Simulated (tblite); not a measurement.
Parent: `[CH3:1][O:2][P:3](=[O:4])([O:5][CH3:6])[O:7][CH3:8]` with C1–O2–P3–O4 -40°, O2–P3–O5–C6 87°, O2–P3–O7–C8 -167°, C3H9O4P.

Computed geometry: GFN2-xTB, gas phase. One conformer each, not checked by frequencies here.

| coordinate of the parent | value |
| --- | --- |
| C1–O2 | 1.418 Å |
| O2–P3 | 1.594 Å |
| P3=O4 | 1.466 Å |
| P3–O5 | 1.594 Å |
| O5–C6 | 1.418 Å |
| P3–O7 | 1.594 Å |
| O7–C8 | 1.419 Å |
| C1–O2–P3 | 117.7° |
| O2–P3–O4 | 115.7° |
| O2–P3–O5 | 102.6° |
| O2–P3–O7 | 102.7° |
| O4–P3–O5 | 115.7° |
| O4–P3–O7 | 115.7° |
| O5–P3–O7 | 102.5° |
| P3–O5–C6 | 117.7° |
| P3–O7–C8 | 117.5° |

How does the shared frame change in `[CH3:1][O:2][P:3](=[O:4])([O:5][CH3:6])[O:7][CH:8]1[CH2:9][CH2:10]1` with C1–O2–P3–O4 37°, O2–P3–O5–C6 166°, O2–P3–O7–C8 -84°, P3–O7–C8–C9 98°, C5H11O4P? Atoms pair as C1 = C6, O2 = O5, P3 = P3, O4 = O4, O5 = O2, C6 = C1, O7 = O7 (parent first).

| parent | relative | value in the relative | change |
| --- | --- | --- | --- |
| C1–O2 | C6–O5 | 1.418 Å | 0.000 |
| O2–P3 | O5–P3 | 1.596 Å | +0.002 |
| P3=O4 | P3=O4 | 1.466 Å | 0.000 |
| P3–O5 | P3–O2 | 1.595 Å | +0.001 |
| O5–C6 | O2–C1 | 1.419 Å | +0.001 |
| P3–O7 | P3–O7 | 1.592 Å | -0.002 |
| C1–O2–P3 | C6–O5–P3 | 117.7° | 0.0 |
| O2–P3–O4 | O5–P3–O4 | 115.5° | -0.2 |
| O2–P3–O5 | O5–P3–O2 | 102.7° | +0.1 |
| O2–P3–O7 | O5–P3–O7 | 102.5° | -0.2 |
| O4–P3–O5 | O4–P3–O2 | 115.7° | 0.0 |
| O4–P3–O7 | O4–P3–O7 | 115.7° | 0.0 |
| O5–P3–O7 | O2–P3–O7 | 102.9° | +0.4 |
| P3–O5–C6 | P3–O2–C1 | 117.8° | +0.1 |

No shared bond changes by more than 0.004 Å. Bonds of the relative outside the shared frame: O7–C8 1.408, C8–C9 1.495, C9–C10 1.503, C8–C10 1.492 Å. Point group C3 → C1.

Timing: one of the runs behind this, the GFN2-xTB geometry optimisation (17 atoms in its input), took 0.27 s of wall time on one thread of Intel Xeon 6975P-C, with a peak memory of 0.18 GiB. The host was shared with other jobs, which can slow a run.
